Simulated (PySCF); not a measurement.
Structure problem from calculated spectra and properties.

Formula: C3H5FSSi.

| Item | Value |
| --- | --- |
| Dipole | 0.96 D [PBE0/def2-SVPD] |
| Triplet | lowest triplet excitation (Tamm–Dancoff): 2.33 eV [TDA PBE0/def2-SVPD] |
| 13C NMR | chemical shifts (computed TMS as zero) by class: 235.5 (1 C), 81.6 (1 C), 57.2 (1 C) ppm [GIAO PBE0/pcSseg-1] |
| UV, strongest line | among the 8 lowest singlet transitions: S6 at 6.48 eV (191 nm, f = 0.676) [TDDFT PBE0/def2-SVPD] |
| Rotational structure | rotational constants A, B, C: 3.496, 1.266, 0.966 GHz [GFN2-xTB] |
| 1H NMR | chemical shifts (computed TMS as zero) by class: 5.61 (2 H), 4.53 (3 H) ppm [GIAO PBE0/pcSseg-1] |
| Polarisability | 90.0 au [PBE0/def2-SVPD] |

The electronic properties come from PySCF, for the isolated species, density fitting. Levels stand in brackets. The structure is a single GFN2-xTB conformer in the gas phase; no vibrational or solvent corrections. Each NMR value is the plain mean over a class of atoms that symmetry, rotation or inversion makes alike.

Q: Give a SMILES that accounts for the data.

A: Numbering: `[F:1][CH2:2][C:3]([SiH3:4])=[C:5]=[S:6]`. Its formula, C3H5FSSi, gives 2 degrees of unsaturation: 0 rings and 2 π bonds in the structure found. 3 carbons fall into 3 classes; from least to most shielded: central carbon of cumulated double bonds [C5] (235.5 ppm), sp3 C–F carbon [C2] (81.6 ppm), outer carbon of cumulated double bonds [C3] (57.2 ppm). Hydrogen classes from least to most shielded: 2 H on an sp3 C–F carbon, C2 (5.61 ppm), 3 H on an SiH3 silicon, Si4 (4.53 ppm). The optimised geometry has point group C1 and is an asymmetric top. Structure: `FCC([SiH3])=C=S`. The assignments are read from this structure; whether some other isomer fits the data as well wasn't checked.

Conformer computed: `[F:1][CH2:2][C:3]([SiH3:4])=[C:5]=[S:6]`: F1–C2–C3–Si4 40°.

Wall-clock times with 11 atoms in the input: PBE0/pcSseg-1 NMR shielding, 7.7 s; TDDFT PBE0/def2-SVPD, 8.8 s. They ran on one thread of AMD EPYC 9R45. The times give a sense of scale, and aren't a controlled comparison. The hosts were shared, so the times are rough.
